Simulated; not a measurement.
Computed with an electronic-structure code on PBE0-D4/def2-TZVP structures; ΔE is electronic, products minus reactants. CCSD(T)/CBS is the MP2 limit (def2-TZVPP, def2-QZVPP) plus CCSD(T) − MP2 in def2-TZVPP, frozen cores. DFT in def2-TZVPP. For Ge outer-core shells are correlated without core-valence functions, which leaves a few kJ/mol of doubt a bond. Scalar relativity is left out up to krypton. Each species was taken in one conformer, which may not be the lowest.

Reaction (redistribution): `CS[SiH]` + `C[O][Ge][S]C` → `CS[Si]SC` + `C[O][GeH]`

Task: Is it downhill or uphill in electronic energy at CCSD(T)/CBS, and by how much? (An estimate is asked.)

Result: the program gave: Uphill: ΔE = +0.41 eV.

Task: What do these levels give: r2SCAN0-D4, B2PLYP, PBE, BHLYP, HF/def2-TZVPP, SCS-MP2/def2-TZVPP? (An estimate is asked.)

Result: the program gave: r2SCAN0-D4 0.43, B2PLYP 0.45, PBE 0.44, BHLYP 0.47, HF/def2-TZVPP 0.48, SCS-MP2/def2-TZVPP 0.42 eV.

Task: What do rigid-rotor, harmonic-oscillator terms from PBE0-D4/def2-TZVP frequencies (298.15 K, 1 bar) make of the CCSD(T)/CBS value? (Best estimate.)

Result: Computed: ΔZPE = 0.00 eV, ΔH = +0.40 eV, ΔS = -19 J/(mol·K), ΔG = +0.46 eV.

Largest T1 diagnostic among the species: 0.016.

In def2-TZVPP, CCSD(T) changes the Hartree–Fock value by −0.06 eV (the triples alone add −0.01 eV) and MP2 changes it by −0.06 eV. Leaving LDA and LC-ωPBE aside and taking each functional with its dispersion term where it has one, the values, not all of them listed here, spread over 0.09 eV, from revPBE-D4 to B2PLYP.

Wall times of runs on species here (7 to 11 atoms): LC-wPBE/def2-TZVPP single point, 1.2 s on 4 threads; PBE0-D4/def2-TZVPP single point (4 runs), 1.9 to 3.1 s each on 2 to 4 threads; MP2/def2-QZVPP single point (4 runs), 7 to 29 s each on 2 to 4 threads; PBE0-D4/def2-TZVP vibrational analysis (3 runs), 34 s to 2.6 min each on 2 to 4 threads. They ran on Arm Neoverse V1 or Intel Xeon Platinum 8581C (where recorded). Some hosts were shared, and the program was a development build.
